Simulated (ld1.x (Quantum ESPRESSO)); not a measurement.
Logarithmic derivatives: neodymium (Nd), TM

ld1.x (Quantum ESPRESSO) 7.5 input, shortened:

```
&input
   title='Nd', zed=60., rel=1, dft='PZ', iswitch=3,
   config='[Xe] 4f4 5d0 6s2 6p0'
 /
 &inputp
   pseudotype=2, tm=.true., lloc=0,
   nlcc=.false.
 /
4
5P  2  1   6.00   0.00  2.15  2.15  0.0
5D  3  2   0.00   0.00  3.05  3.05  0.0
4F  4  3   4.00   0.00  1.65  1.65  0.0
5S  1  0   2.00   0.00  1.85  1.85  0.0
 &test
   configts(1)='4f4 5s2 5p6 5d0 6s2 6p0'
 /
```

Occupied shells without a wave of their own: 6s. They enter only through the test configuration that unscreens the potential.

The phase is arctan(r·u′/u) with u = r·R(r), unwrapped; energies in Ry, scanned from -5 to 5 Ry. A pole is an energy at which the radial function vanishes at the test radius. The pseudo phase is shifted by a multiple of π to meet the all-electron one at the reference energy, and phase errors are pseudo minus all-electron; the curves can meet again beyond the range given. Levels narrower than the energy grid can be missing from the lists of poles.

| channel | radius (bohr) | reference energy (Ry) | poles, all-electron | poles, pseudo | unbroken range about the reference energy with phases within 0.05 rad | phase error 1 Ry above the reference energy (rad) |
| --- | --- | --- | --- | --- | --- | --- |
| s | 3.32 | -2.98 | -2.95, 1.77 | -2.95, 1.52 | below -0.4 | -0.001 |
| p | 3.32 | -1.63 | -1.52, 2.81 | -1.52, 2.70 | below 0.5 | -0.002 |
| d | 3.32 | -0.15 | 0.44, 4.71 | 0.44, 4.61 | below 2.0 | -0.001 |
| f | 3.32 | -0.14 | -0.11, 2.74 | -0.11, 2.84 | below 1.2 | +0.012 |

Phases in the s channel:

| E (Ry) | all-electron | pseudo |
| --- | --- | --- |
| -5.00 | 1.422 | 1.422 |
| -4.74 | 1.417 | 1.417 |
| -4.48 | 1.411 | 1.411 |
| -4.22 | 1.404 | 1.404 |
| -3.96 | 1.395 | 1.395 |
| -3.70 | 1.384 | 1.384 |
| -3.44 | 1.367 | 1.367 |
| -3.18 | 1.318 | 1.318 |
| -2.92 | -1.642 | -1.642 |
| -2.66 | -1.747 | -1.747 |
| -2.40 | -1.775 | -1.775 |
| -2.14 | -1.798 | -1.798 |
| -1.88 | -1.823 | -1.824 |
| -1.62 | -1.853 | -1.854 |
| -1.36 | -1.893 | -1.895 |
| -1.10 | -1.949 | -1.954 |
| -0.84 | -2.037 | -2.048 |
| -0.58 | -2.194 | -2.220 |
| -0.32 | -2.526 | -2.607 |
| -0.06 | -3.248 | -3.423 |
| 0.20 | -3.980 | -4.097 |
| 0.46 | -4.321 | -4.387 |
| 0.72 | -4.481 | -4.527 |
| 0.98 | -4.573 | -4.609 |
| 1.24 | -4.633 | -4.666 |
| 1.50 | -4.676 | -4.709 |
| 1.76 | -4.711 | -4.745 |
| 2.02 | -4.741 | -4.780 |
| 2.28 | -4.769 | -4.815 |
| 2.54 | -4.796 | -4.855 |
| 2.80 | -4.825 | -4.906 |
| 3.06 | -4.858 | -4.980 |
| 3.32 | -4.899 | -5.109 |
| 3.58 | -4.954 | -5.406 |
| 3.84 | -5.037 | -6.258 |
| 4.10 | -5.183 | -7.165 |
| 4.36 | -5.503 | -7.485 |
| 4.62 | -6.271 | -7.619 |
| 4.88 | -7.068 | -7.693 |

The run behind this needed 4.6 s of wall time on one thread (processor not recorded).
